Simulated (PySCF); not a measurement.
Isomers of C2H8F3NSi2. The calculation used TDDFT B3LYP/def2-SVPD, vertical, gas phase, core orbitals frozen in the response in PySCF 2.14.0, density-fitted response routines. Geometries: GFN2-xTB; one conformer of each isolated species. Triplets are in the Tamm–Dancoff approximation. 'Strongest' means the level of largest summed f among the lowest 8 singlets; it needn't be the same kind of state in each.

Question: Rank by computed lowest singlet excitation energy, highest first.
A. `FC(F)(F)[SiH2]N(C)[SiH3]`
B. `C[SiH2]N[SiH2]C(F)(F)F`
C. `F[SiH2]C(F)(F)CN[SiH3]`
D. `N[Si@@H](C[SiH3])C(F)(F)F`
E. `CN[SiH2][SiH2]C(F)(F)F`
F. `C[Si@H]([SiH2]N)C(F)(F)F`

Answer: D (6.26 eV), B (5.96 eV), A (5.64 eV), F (5.38 eV), C (5.17 eV), E (4.79 eV).

| SMILES | S1 (eV) | f (strongest) | strongest (eV) | α (au) | gap (eV) | f (S1) | S1 mainly |
| --- | --- | --- | --- | --- | --- | --- | --- |
| N[Si@@H](C[SiH3])C(F)(F)F | 6.26 | 0.05 | 7.72 | 88.1 | 7.33 | 0.024 | H→L (97%) |
| C[SiH2]N[SiH2]C(F)(F)F | 5.96 | 0.04 | 7.79 | 86.6 | 7.04 | 0.008 | H→L (99%) |
| CN([SiH3])[SiH2]C(F)(F)F | 5.64 | 0.03 | 6.54 | 86.2 | 6.72 | 0.000 | H→L (99%) |
| C[Si@H]([SiH2]N)C(F)(F)F | 5.38 | 0.06 | 6.79 | 91.4 | 6.46 | 0.003 | H→L (99%) |
| F[SiH2]C(F)(F)CN[SiH3] | 5.17 | 0.02 | 6.82 | 84.7 | 6.02 | 0.000 | H→L (98%) |
| CN[SiH2][SiH2]C(F)(F)F | 4.79 | 0.05 | 6.97 | 91.7 | 5.83 | 0.001 | H→L (99%) |

H and L stand for HOMO and LUMO.

- `N[Si@@H](C[SiH3])C(F)(F)F`: Löwdin shares by element: HOMO nitrogen 60%, hydrogen 13% or more, silicon 12% or more; LUMO silicon 28% or more, hydrogen 19% or more, nitrogen 11% (atoms not listed hold the other 42%).
- `C[SiH2]N[SiH2]C(F)(F)F`: Löwdin shares by element: HOMO nitrogen 55%, silicon 20%, hydrogen 6% or more (atoms not listed hold the other 18%); LUMO silicon 32% or more, hydrogen 23% or more, nitrogen 9% (atoms not listed hold the other 36%).
- `CN([SiH3])[SiH2]C(F)(F)F`: Löwdin shares by element: HOMO nitrogen 55%, silicon 15%, carbon 10% or more (atoms not listed hold the other 21%); LUMO silicon 37%, carbon 11% or more, nitrogen 7% (atoms not listed hold the other 46%).
- `C[Si@H]([SiH2]N)C(F)(F)F`: Löwdin shares by element: HOMO nitrogen 56%, hydrogen 15% or more, silicon 15% or more; LUMO silicon 50%, nitrogen 9%, hydrogen 8% or more (atoms not listed hold the other 34%).
- `F[SiH2]C(F)(F)CN[SiH3]`: Löwdin shares by element: HOMO nitrogen 53%, carbon 16%, silicon 10% or more (atoms not listed hold the other 21%); LUMO silicon 37% or more, hydrogen 22% or more, fluorine 10% or more (atoms not listed hold the other 32%).
- `CN[SiH2][SiH2]C(F)(F)F`: Löwdin shares by element: HOMO nitrogen 56%, carbon 11% or more, silicon 10% or more, hydrogen 6% or more (atoms not listed hold the other 17%); LUMO silicon 50%, hydrogen 15% or more (atoms not listed hold the other 35%).

Run times: 6 timed runs behind this (TDDFT B3LYP/def2-SVPD; inputs of 16 atoms) took 92 s to 1.8 min of wall time each (median 98 s), on one thread of Arm Neoverse N1. The hosts were shared, so the times are rough.
